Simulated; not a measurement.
Species: Po+. Configuration: [Hg] 6p3. Calculated with a radial shooting solver on a logarithmic mesh with Libxc functionals: Dirac Kohn-Sham, PBE, spin-unpolarised, spherical densities, point nucleus; open shells are shared between the two j in proportion to 2j + 1.

Normalised radial functions P(r) = r R(r) (large component), r in bohr:

```
   r/bohr * 5p1/2, o 6p1/2 (the largest magnitude, 1.28, reaches the edge; | marks zero, & curves that meet)
  0.00128                             &
 0.001735                             o*
 0.002352                             o*
 0.003213                             o*
 0.004354                             o*
 0.005901                             |o*
 0.007998                             |o *
  0.01084                             |o  *
  0.01469                             | o  *
  0.01991                             | o    *
  0.02698                             | o    *
  0.03657                             | o    *
  0.04956                             |o  *
  0.06717                           *o|
  0.09176                     *    o  |
   0.1244                   *      o  |
   0.1685                          * o|
   0.2284                             |  o      *
   0.3096                             |    o         *
   0.4195                             o  *
   0.5686            *          o     |
   0.7706  *                   o      |
    1.044        *                    o
    1.415                   *         |         o
    1.934                           * |              o
    2.621                             *             o
    3.552                             *       o
    4.814                             *  o
    6.524                             *o
    8.841                             &
```

5p1/2: eigenvalue -134.52 eV, 3 radial nodes at r = 0.0609, 0.180, 0.439 bohr, <r> = 0.859 bohr, 90 % of the charge inside 1.23 bohr. 6p1/2: eigenvalue -15.023 eV, 4 radial nodes at r = 0.0607, 0.179, 0.425, 1.03 bohr, <r> = 2.41 bohr, 90 % of the charge inside 3.55 bohr.

Cost: the run behind this took 0.2 s (wall time) on one thread (processor not recorded).
